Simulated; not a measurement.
Results of a calculation; reference values are marked as such.
Ionisation ladder of einsteinium, from Es68+ to Es91+ (ions without a valid solution omitted). Each ion is in the ground configuration listed by NIST, and IE = E(next ion) - E(this ion). Code: a radial shooting solver on a logarithmic mesh with Libxc functionals. Model: scalar-relativistic Kohn-Sham, SCAN, spin-polarised, spherical densities, finite nucleus; open shells are filled with parallel spins first (spin-orbit coupling, left out, can overturn this in heavy ions); meta-GGA in the generalised Kohn-Sham scheme; Fermi nuclear charge, rms radius 5.85 fm (estimated from 0.836 A^(1/3) + 0.57 fm).

species      configuration  E (hartree)  IE, Delta-SCF (eV)  -e(HOMO) (eV)     HOMO  <r> HOMO (bohr)  IE, NIST (eV)    kind  error (eV)
Es68+    [Ar] 3d10 4s2 4p1  -29577.9383              5002.8         4968.0    4p up            0.270           5350  theory      -347.2
Es69+        [Ar] 3d10 4s2  -29394.0882              5618.4         5586.8       4s            0.255           5600  theory       +18.4
Es70+        [Ar] 3d10 4s1  -29187.6163              5713.3         5681.3    4s up            0.255           5690  theory       +23.3
Es71+            [Ar] 3d10  -28977.6583              9083.4         8998.4       3d            0.122           8960  theory      +123.4
Es72+             [Ar] 3d9  -28643.8485              9267.4         9182.0  3d down            0.121           9140  theory      +127.4
Es73+             [Ar] 3d8  -28303.2783              9451.6         9366.1  3d down            0.121           9330  theory      +121.6
Es74+             [Ar] 3d7  -27955.9394              9635.7         9550.2  3d down            0.120           9530  theory      +105.7
Es75+             [Ar] 3d6  -27601.8329              9819.6         9734.2  3d down            0.119           9720  theory       +99.6
Es76+             [Ar] 3d5  -27240.9688             10074.7         9985.4    3d up            0.119           9910  theory      +164.7
Es77+             [Ar] 3d4  -26870.7319             10266.9        10177.3    3d up            0.118          10400  theory      -133.1
Es78+             [Ar] 3d3  -26493.4312             10459.2        10369.5    3d up            0.117          10590  theory      -130.8
Es79+             [Ar] 3d2  -26109.0614             10651.5        10561.7    3d up            0.117          10810  theory      -158.5
Es80+             [Ar] 3d1  -25717.6270             10843.4        10753.8    3d up            0.116          11010  theory      -166.6
Es81+                 [Ar]  -25319.1412             11963.4        11888.2       3p            0.129          11570  theory      +393.4
Es82+         [Ne] 3s2 3p5  -24879.4943             12132.8        12058.3  3p down            0.128          11740  theory      +392.8
Es83+         [Ne] 3s2 3p4  -24433.6231             12297.4        12225.2  3p down            0.128          11930  theory      +367.4
Es84+         [Ne] 3s2 3p3  -23981.7028             12533.9        12455.8    3p up            0.127          12110  theory      +423.9
Es85+         [Ne] 3s2 3p2  -23521.0916             12706.3        12628.9    3p up            0.127          13810  theory     -1103.7
Es86+         [Ne] 3s2 3p1  -23054.1447             12873.8        12798.7    3p up            0.127          14030  theory     -1156.2
Es89+                 [Ne]  -21507.5569               31121          30909       2p           0.0479          29700  theory     +1420.8
Es90+         [He] 2s2 2p5  -20363.8873               31581          31371  2p down           0.0477          30100  theory     +1481.2
Es91+         [He] 2s2 2p4  -19203.3002               32026          31823  2p down           0.0475          30700  theory     +1326.4

Reference values: NIST Atomic Spectra Database (exp. = measured, semi-emp. = semi-empirical, theory = theoretical value adopted there). The ionisation energy per charge of the ion left behind rises most, in proportion, at Es89+ ([Ne]), from 147.97 to 345.79 eV. Open shells are spherical and high-spin; term and fine-structure splittings are not resolved. Spin-orbit splitting is averaged out at the scalar-relativistic level.

Timing: 24 timed runs behind this took 0.12 to 1.1 s of wall time each (median 0.18 s), on one thread (processor not recorded).
